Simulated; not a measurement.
Results of a calculation; reference values are marked as such.
Species: the manganese ion Mn+. Configuration: [Ar] 3d5 4d1 (not the ground configuration).

Code: a radial shooting solver on a logarithmic mesh with Libxc functionals. Model: scalar-relativistic Kohn-Sham, PBE, spin-polarised, spherical densities, point nucleus; open shells are filled with parallel spins first.

Energy parts (eV):
| part | energy |
|---|---|
| total | -31506.839 |
| kinetic | 31855.666 |
| electron-nucleus | -74942.401 |
| Hartree | 12992.692 |
| exchange-correlation | -1412.796 |

Orbitals (lengths in bohr, moments of r in powers of bohr; <r^-3> diverges for s and p1/2; r(max) is where P^2 peaks):
orbital  occ.  eigenvalue (eV)   r(max)       <r^4>  <r^-3>   <1/r>
1s down     1        -6441.010  0.03987  0.00006400       -   24.93
1s up       1        -6440.985  0.03987  0.00006400       -   24.93
2s up       1        -755.9055   0.2326     0.01494       -   5.300
2s down     1        -753.7736   0.2323     0.01480       -   5.311
2p up       3        -641.9379   0.1884     0.01157   417.7   5.198
2p down     3        -640.3209   0.1882     0.01143   419.4   5.208
3s up       1         -99.7906   0.7366       1.136       -   1.660
3s down     1         -94.4424   0.7374       1.159       -   1.653
3p up       3         -68.5104   0.7527       1.615   51.34   1.522
3p down     3         -63.2497   0.7541       1.681   50.53   1.512
3d up       5         -20.3562   0.7602       6.901   4.246   1.168
3d down     0         -15.4837   0.7707       8.799   4.005   1.130
4s up       0         -15.0315    2.259       103.6       -  0.4965
4p up       0          -9.7718    2.735       266.7   3.707  0.3915
4d up       1          -4.3733    4.981        1890  0.1834  0.2286

The highest occupied level is 4d up at -4.373 eV. The configuration is held as typed, so some empty levels lie below it. Summed over all electrons, <r^2> = 51.50 bohr^2, which gives a Langevin (diamagnetic) susceptibility term of -40.8 x 10^-6 cm^3/mol. The density falls to 0.001 e/bohr^3 at r = 4.01 bohr.

The run behind this took 0.13 s (wall time) on one thread (processor not recorded).
